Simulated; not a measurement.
Ionisation ladder of titanium, from Ti2+ to Ti13+. Each ion is in the ground configuration listed by NIST, and IE = E(next ion) - E(this ion). Calculated with a radial shooting solver on a logarithmic mesh with Libxc functionals: scalar-relativistic Kohn-Sham, BLYP, spin-unpolarised, spherical densities, finite nucleus; Fermi nuclear charge, rms radius 3.5921 fm.

| species | configuration | E (hartree) | IE, Delta-SCF (eV) | -e(HOMO) (eV) | HOMO | <r> HOMO (bohr) | IE, NIST (eV) | kind | error (eV) |
|---|---|---|---|---|---|---|---|---|---|
| Ti2+ | [Ar] 3d2 | -853.05930 | 26.944 | 19.692 | 3d | 1.44 | 27.492 | exp. | -0.548 |
| Ti3+ | [Ar] 3d1 | -852.06914 | 43.265 | 34.675 | 3d | 1.27 | 43.267 | exp. | -0.002 |
| Ti4+ | [Ar] | -850.47917 | 99.602 | 89.251 | 3p | 1.03 | 99.30 | exp. | +0.303 |
| Ti5+ | [Ne] 3s2 3p5 | -846.81886 | 121.01 | 110.15 | 3p | 0.995 | 119.53 | semi-emp. | +1.5 |
| Ti6+ | [Ne] 3s2 3p4 | -842.37183 | 143.39 | 132.06 | 3p | 0.966 | 140.7 | semi-emp. | +2.7 |
| Ti7+ | [Ne] 3s2 3p3 | -837.10253 | 166.65 | 154.89 | 3p | 0.940 | 170.5 | semi-emp. | -3.8 |
| Ti8+ | [Ne] 3s2 3p2 | -830.97814 | 190.73 | 178.58 | 3p | 0.915 | 192.1 | semi-emp. | -1.4 |
| Ti9+ | [Ne] 3s2 3p1 | -823.96890 | 215.51 | 203.03 | 3p | 0.892 | 215.9 | exp. | -0.4 |
| Ti10+ | [Ne] 3s2 | -816.04903 | 266.64 | 253.95 | 3s | 0.864 | 265.1 | semi-emp. | +1.6 |
| Ti11+ | [Ne] 3s1 | -806.25019 | 292.17 | 279.35 | 3s | 0.848 | 291.50 | semi-emp. | +0.7 |
| Ti12+ | [Ne] | -795.51328 | 791.53 | 752.59 | 2p | 0.284 | 787.67 | exp. | +3.9 |
| Ti13+ | [He] 2s2 2p5 | -766.42505 | 871.39 | 831.12 | 2p | 0.277 | 864 | semi-emp. | +7.4 |

Reference values: NIST Atomic Spectra Database (exp. = measured, semi-emp. = semi-empirical, theory = theoretical value adopted there). The ionisation energy per charge of the ion left behind rises most, in proportion, at Ti12+ ([Ne]), from 24.347 to 60.887 eV. Against the entries that are not theoretical the mean signed error is 0.0 % and the largest -2.3 %. Spin polarisation and multiplet splitting are left out, so open shells lie too high by an amount that depends on their filling.

Beside tabulated values, note that spin-unpolarised runs miss the spin-polarisation part of the exchange energy of open shells.

Cost: 13 timed runs behind this needed 0.04 to 3.9 s of wall time each (median 0.06 s), on one thread (processor not recorded).
